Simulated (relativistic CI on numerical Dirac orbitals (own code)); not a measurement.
Calculated at this level of theory: Dirac-Coulomb-Breit CI, orbitals from a KLI potential per configuration, model QED, unscaled Slater integrals (own radial code, finite nucleus).

Configuration list (outside the closed core 1s2): 2s2, 2s 2p, 2p2, 2p 3s, 2p 3p, 2s 3s, 2s 3p, 2s 3d, 2s 4s, 2s 4p, 2s 4d, 2s 4f, 2s 5s, 2s 5p, 3s2, 2s 5d, 2s 5f, 2s 5g, 3s 3p, 3p2. Levels of other configurations are missing.

At this charge energies of transitions that change n are usually good to better than 1 %, and those within a shell (Δn = 0) to a few per cent.

Outline of the computed level scheme of Cm XCIII. Lowest level of each configuration: 2s2 1S_0 at 0.0 eV; 2s 2p 3P°_0 at 283.7 eV; 2p2 3P_0 at 773.1 eV; 2s 3s 3S_1 at 20690.8 eV; 2s 3p 3P°_1 at 20813.8 eV; 2p 3s 3P°_0 at 21030.2 eV; 2p 3p 3D_1 at 21100.4 eV; 2s 3d 3D_1 at 22372.0 eV; 2s 4s 3S_1 at 27666.4 eV.

Some strong electric-dipole decays among the lowest 36 levels: 2s 3d 3D_2 → 2s 2p 3P°_1 (5.2e+15 s⁻¹); 2s 3d 3D_3 → 2s 2p 3P°_2 (4.9e+15 s⁻¹); 2s 3d 1D_2 → 2s 2p 1P°_1 (4.3e+15 s⁻¹); 2s 3d 3D_1 → 2s 2p 3P°_0 (3.4e+15 s⁻¹); 2p 3p 3P_0 → 2s 2p 3P°_1 (2.7e+15 s⁻¹); 2p 3p 3P_1 → 2s 2p 3P°_2 (2.1e+15 s⁻¹); 2p 3p 3D_1 → 2s 2p 3P°_1 (1.7e+15 s⁻¹); 2s 3p 3P°_1 → 2s2 1S_0 (1.7e+15 s⁻¹).

LS names give the leading component of a level, which can be under half, so a name can repeat, a term be missing and a line seem to break the LS rules.

Run time: the run behind this needed 2.2 s on one thread (processor not recorded).
